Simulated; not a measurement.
Hs7+, configuration [Xe] 4f14 5d10 5f14 6s1 6p6 6d2 (not the ground configuration). Method: scalar-relativistic Kohn-Sham, r2SCAN, spin-polarised, spherical densities, finite nucleus; open shells are filled with parallel spins first (spin-orbit coupling, left out, can overturn this in heavy ions); meta-GGA in the generalised Kohn-Sham scheme; Fermi nuclear charge, rms radius 5.97 fm (estimated from 0.836 A^(1/3) + 0.57 fm); computed with a radial shooting solver on a logarithmic mesh with Libxc functionals.

Normalised radial functions P(r) = r R(r), r in bohr:

r	5d down	6s down
0.000973	0.0001	0.1286
0.001308	0.0001	0.1468
0.001759	0.0003	0.1641
0.002346	0.0006	0.1777
0.003154	0.0013	0.1846
0.00424	0.0028	0.1792
0.005701	0.0060	0.1547
0.007665	0.0126	0.1043
0.01022	0.0256	0.0263
0.01374	0.0514	-0.0792
0.01848	0.0997	-0.1893
0.02484	0.1829	-0.2595
0.0334	0.3106	-0.2281
0.04455	0.4675	-0.0611
0.0599	0.6042	0.2013
0.08053	0.5899	0.3658
0.1083	0.2792	0.2010
0.1444	-0.2957	-0.2412
0.1942	-0.8127	-0.5008
0.261	-0.6914	-0.0900
0.3509	0.2121	0.5978
0.4718	1.2144	0.5421
0.6293	1.4673	-0.3713
0.8461	0.9822	-1.1568
1.138	0.3946	-1.0808
1.529	0.0923	-0.5369
2.056	0.0111	-0.1431
2.743	0.0006	-0.0191
3.687	0.0000	-0.0009
4.957	0.0000	0.0000

5d down: eigenvalue -316.14 eV, 2 radial nodes at r = 0.126, 0.332 bohr, <r> = 0.635 bohr, 90 % of the charge inside 0.916 bohr. 6s down (empty): eigenvalue -196.54 eV, 5 radial nodes at r = 0.0111, 0.0479, 0.125, 0.271, 0.568 bohr, <r> = 1.01 bohr, 90 % of the charge inside 1.42 bohr.

The run behind this took 0.4 s on one thread (processor not recorded).
